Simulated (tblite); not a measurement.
Record of a relaxation.

Species: C6H7FO.
SMILES with atom numbers: `[CH2:1]=[C:2]([CH3:3])[CH2:4][C:5]([F:6])=[C:7]=[O:8]` (hydrogens: H9, H10 on C1; H11, H12, H13 on C3; H14, H15 on C4)

Computed with GFN2-xTB (tblite), gas phase: L-BFGS steps from a force-field or distance-geometry start until the largest atomic force falls under 0.01 eV/Å. 5 of its 60 geometries are shown.

Step 0: E = -683.3101 eV, largest atomic force 6.792 eV/Å
```
atom  x, y, z in Å  |  force x, y, z in eV/Å
C1     -1.199    1.389   -0.629    0.822  -0.169   0.471
C2     -0.727    0.323    0.016   -0.352   0.436  -0.504
C3     -1.552   -0.929    0.079   -0.668   0.160  -0.002
C4      0.618    0.379    0.675   -0.080   0.057   1.148
C5      1.553   -0.644    0.142    2.209   0.789  -1.245
F6      1.328   -1.971    0.165   -0.370  -0.245   0.264
C7      2.672   -0.219   -0.425    4.844   1.422  -2.271
O8      3.752    0.188   -0.930   -5.870  -2.030   2.749
H9     -2.165    1.301   -1.081   -0.076   0.489  -0.232
H10    -0.598    2.303   -0.661   -0.660  -0.354  -0.197
H11    -0.967   -1.841   -0.001   -0.025   0.119  -0.005
H12    -2.068   -0.938    1.068    0.148  -0.153  -0.756
H13    -2.302   -0.907   -0.764    0.659  -0.136   1.087
H14     0.552    0.204    1.775   -0.265   0.063  -0.446
H15     1.099    1.369    0.551   -0.316  -0.449  -0.060
```

Step 15: E = -683.8877 eV, largest atomic force 0.145 eV/Å
```
atom  x, y, z in Å  |  force x, y, z in eV/Å
C1     -1.181    1.415   -0.654    0.015  -0.038  -0.001
C2     -0.734    0.339   -0.023   -0.011   0.000  -0.017
C3     -1.544   -0.916    0.100    0.011  -0.045  -0.005
C4      0.608    0.348    0.669   -0.017  -0.012   0.077
C5      1.606   -0.627    0.096   -0.029  -0.028  -0.081
F6      1.333   -1.955    0.253    0.035  -0.054   0.030
C7      2.723   -0.246   -0.452    0.013   0.079  -0.048
O8      3.683    0.208   -0.932    0.005  -0.005  -0.025
H9     -2.147    1.427   -1.129    0.006   0.000  -0.004
H10    -0.612    2.327   -0.712    0.021  -0.029  -0.026
H11    -0.922   -1.801    0.017    0.057  -0.032  -0.085
H12    -2.027   -0.971    1.076   -0.007   0.117   0.006
H13    -2.310   -0.958   -0.669   -0.027   0.031   0.037
H14     0.474    0.073    1.718   -0.077   0.005   0.123
H15     1.046    1.345    0.620    0.006   0.011   0.021
```

Step 30: E = -683.9156 eV, largest atomic force 0.160 eV/Å
```
atom  x, y, z in Å  |  force x, y, z in eV/Å
C1     -1.115    1.393   -0.714    0.016   0.010  -0.009
C2     -0.713    0.334   -0.030   -0.033  -0.037   0.058
C3     -1.552   -0.901    0.101    0.015  -0.006   0.020
C4      0.589    0.317    0.747   -0.137   0.050  -0.042
C5      1.625   -0.608    0.151   -0.098   0.051   0.008
F6      1.426   -1.951    0.311   -0.043   0.017   0.044
C7      2.663   -0.185   -0.512   -0.002  -0.020  -0.006
O8      3.580    0.268   -1.070    0.003   0.050  -0.015
H9     -2.068    1.402   -1.223    0.153   0.008   0.020
H10    -0.526    2.295   -0.784   -0.027  -0.071  -0.007
H11    -0.965   -1.799   -0.072    0.036  -0.004  -0.045
H12    -1.945   -0.965    1.117   -0.030  -0.004   0.000
H13    -2.388   -0.888   -0.595    0.040   0.028   0.037
H14     0.373   -0.027    1.767    0.121   0.030  -0.101
H15     1.010    1.325    0.784   -0.012  -0.104   0.039
```

Step 44: E = -683.9347 eV, largest atomic force 0.070 eV/Å
```
atom  x, y, z in Å  |  force x, y, z in eV/Å
C1     -1.021    1.357   -0.766    0.003  -0.004   0.013
C2     -0.712    0.328    0.007    0.011   0.002  -0.015
C3     -1.570   -0.891    0.118   -0.006  -0.021   0.006
C4      0.562    0.304    0.819    0.048  -0.026  -0.018
C5      1.605   -0.580    0.174    0.049   0.005  -0.011
F6      1.464   -1.923    0.387   -0.012   0.010  -0.006
C7      2.579   -0.132   -0.566   -0.067   0.015   0.015
O8      3.425    0.366   -1.195   -0.020  -0.002   0.021
H9     -1.923    1.365   -1.353   -0.015   0.016  -0.015
H10    -0.397    2.230   -0.840    0.028   0.010   0.003
H11    -1.012   -1.779   -0.173    0.010  -0.005  -0.001
H12    -1.893   -1.030    1.149   -0.014  -0.006   0.018
H13    -2.448   -0.806   -0.516   -0.001  -0.011   0.002
H14     0.371   -0.113    1.811   -0.026   0.031  -0.007
H15     0.965    1.311    0.922    0.011  -0.013  -0.003
```

Step 59: E = -683.9364 eV, largest atomic force 0.009 eV/Å
```
atom  x, y, z in Å  |  force x, y, z in eV/Å
C1     -1.010    1.355   -0.768    0.000  -0.001   0.000
C2     -0.709    0.324    0.004   -0.005   0.004  -0.004
C3     -1.568   -0.895    0.120    0.002   0.000   0.001
C4      0.562    0.301    0.820   -0.003   0.001  -0.001
C5      1.604   -0.588    0.182    0.003  -0.001  -0.001
F6      1.452   -1.931    0.382    0.002  -0.004  -0.002
C7      2.560   -0.127   -0.571    0.001   0.000   0.001
O8      3.398    0.392   -1.193   -0.005   0.002   0.001
H9     -1.910    1.378   -1.359    0.002  -0.005  -0.001
H10    -0.372    2.220   -0.839   -0.002   0.002   0.000
H11    -1.008   -1.783   -0.169    0.000   0.003   0.001
H12    -1.889   -1.033    1.152   -0.008   0.003  -0.003
H13    -2.447   -0.815   -0.513    0.005  -0.001   0.004
H14     0.363   -0.099    1.817    0.000  -0.005   0.004
H15     0.971    1.307    0.913    0.008   0.002   0.001
```

**Question.** Summarise the path.

**Answer.** The energy falls by 0.6264 eV from step 0 to step 59; nine tenths of that is first reached at step 12. It rises by more than 0.2 meV at step 1. The largest force goes from 6.792 to 0.009 eV/Å. Among the bonds C7=O8 changes most, from 1.260 to 1.166 Å; the atoms move by 0.274 Å rms after alignment.

What follows is the cost of the whole relaxation. Time: 0.29 s. Hardware: an Arm Neoverse V2 with one thread, shared host with 192 logical CPUs at a one-minute load of 117.
